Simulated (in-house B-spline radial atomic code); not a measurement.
Results of a calculation; reference values are marked as such.
**C6 from the polarisability at imaginary frequency: neutral oganesson**

BHandHLYP linear response of the closed shell [Rn] 5f14 6d10 7s2 7p6, from a B-spline radial code for spherical atoms; scalar-relativistic (spin-free one-electron X2C), finite nucleus, no spin-orbit coupling; shells from n = 5 respond.

The dispersion coefficient of two like species is C6 = (3/π) ∫ α(iu)² du from 0 to ∞.

```tsv
u (hartree)	α(iu) (bohr³)
0	44.07
0.03	43.76
0.07	42.48
0.12	39.83
0.2	34.51
0.3	28.04
0.45	20.58
0.7	13.19
1	8.711
1.5	5.272
2.5	2.713
5	1.021
```

Task: Fit one oscillator, α(iu) = α(0)/(1 + u²/ω²), through u = 0.7 and estimate C6.

Result: From α(0)/α(iu) − 1 = 44.07/13.19 − 1 = 2.3412, ω = u/√2.3412 = 0.4575 hartree (12.4 eV). London's formula gives C6 = (3/4) α(0)² ω = 0.75 × 44.07² × 0.4575 = 666.4 hartree·bohr⁶, and the oscillator holds f = α(0) ω² = 9.22 electrons, of a sum of oscillator strengths of 64.2.

Task: How does that compare with the full integral?

Result: The program's quadrature over all excitations gives C6 = 635.5, so the single oscillator is off by +4.9 %. At the last point the fit gives α = 0.366 against 1.02: higher excitations, and deeper shells where there are any, keep the true curve higher at large u.

The calculation behind this took 14 s on one thread of Arm Neoverse N1. The host was shared, so the time is rough.
